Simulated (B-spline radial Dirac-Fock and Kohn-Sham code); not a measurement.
Atomic rutherfordium: differential elastic cross section for electrons at 30 keV

Level of theory: relativistic (Dirac) partial waves in the static field of the Dirac-Fock atom with Furness-McCarthy exchange, without polarisation or absorption potentials; a B-spline atomic structure program.

```tsv
θ (°)	dσ/dΩ (Å²/sr)	Sherman function
0	185	0.000
1	88.4	0.000
2	30.6	0.000
3	13.0	0.000
5	3.28	0.000
7	1.19	0.001
10	0.408	0.002
15	0.118	0.004
20	0.0488	0.000
25	0.0255	-0.012
30	0.0149	-0.027
40	0.00624	-0.031
50	0.00305	0.037
60	0.00167	0.165
70	0.00100	0.271
80	0.000672	0.244
90	0.000515	0.034
100	0.000459	-0.261
110	0.000466	-0.478
120	0.000509	-0.552
130	0.000572	-0.519
140	0.000640	-0.434
150	0.000702	-0.328
160	0.000751	-0.218
170	0.000783	-0.108
180	0.000794	0.000
```

The total elastic cross section is 0.605 Å², the first transport cross section 0.0135 Å² and the second, weighted with (3/2) sin²θ, 0.0238 Å². The mean deflection is ⟨1 − cos θ⟩ = 0.0222, and 0.58 % of the collisions scatter beyond 90°.

On this grid of angles the cross section has a minimum near 100°.

Values without a named source are computed, but for edge energies of neutral atoms, which are taken from tables.
